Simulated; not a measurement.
Reactions of `[Cl][SnH]([Cl])[Cl]`.

Program: an electronic-structure code. Geometries: PBE0-D4/def2-TZVP. ΔE: electronic, gas phase. CCSD(T)/CBS adds triple-zeta CCSD(T) − MP2 to the extrapolated MP2 energy (def2 sets, frozen cores). This one scheme is used for every species, atoms too. No spin–orbit coupling; open shells (•) take unrestricted orbitals. Spin–orbit coupling would lower the free atoms: a little for Cl; strongly for Sn. Elements past krypton have def2 core potentials. For Br, Ge, Hf, Se, Sn outer-core shells are correlated without core-valence functions, so the limit isn't a true one: a few kJ/mol of doubt a bond, and 10 to 20 or more in all where bonds break to atoms. Scalar relativity is left out up to krypton. One conformer a species, not always the lowest.

(1) Order these by ΔE at CCSD(T)/CBS, lowest first. (Estimate.)
A. `[Cl][SnH]([Cl])[Cl]` + `C=C(F)SC` → `C[S][SnH]([Cl])[Cl]` + `C=C(F)Cl`
B. `[Cl][SnH]([Cl])[Cl]` + `[NH2][Hf]([F])([Cl])[Br]` → `[Cl][SnH]([Cl])[Br]` + `[NH2][Hf]([F])([Cl])[Cl]`
C. `[Cl][SnH]([Cl])[Cl]` + H₂S → `[SH][SnH]([Cl])[Cl]` + HCl
D. `[Cl][SnH]([Cl])[Cl]` + `[SeH]C1CO1` → `[Cl][SnH]([Cl])[SeH]` + `ClC1CO1`
E. `[Cl][SnH]([Cl])[Cl]` + CH₃NH₂ → `C[NH][SnH]([Cl])[Cl]` + HCl
F. `[Cl][SnH]([Cl])[Cl]` + `[F][GeH2][O]C(F)(F)F` → `F[C](F)(F)[Sn]([Cl])([Cl])[Cl]` + `[OH][GeH2][F]`
G. `[Cl][SnH]([Cl])[Cl]` → 3 Cl• + H• + Sn•

Largest T1 diagnostic: 0.014, for `[NH2][Hf]([F])([Cl])[Cl]`.

Answers

(1) B (-13.5 kJ/mol), D (+10.5 kJ/mol), C (+23.3 kJ/mol), F (+32.1 kJ/mol), A (+47.6 kJ/mol), E (+74.4 kJ/mol), G (+1291.5 kJ/mol).

Wall-clock times of runs on species here (2 to 10 atoms): PBE0-D4/def2-TZVP relaxation (18 runs), 0.6 to 55 s each on 2 to 4 threads, plus one NVIDIA H100 GPU for 4 of the runs; PBE0-D4/def2-TZVP vibrational analysis (16 runs), 1.5 s to 2.4 min each on 2 to 4 threads, plus one NVIDIA H100 GPU for 3 of the runs. They ran on various AMD EPYC, Arm Neoverse and Intel Xeon processors (where recorded). Some hosts and some GPUs were shared, so the times are rough. The program was a development build.
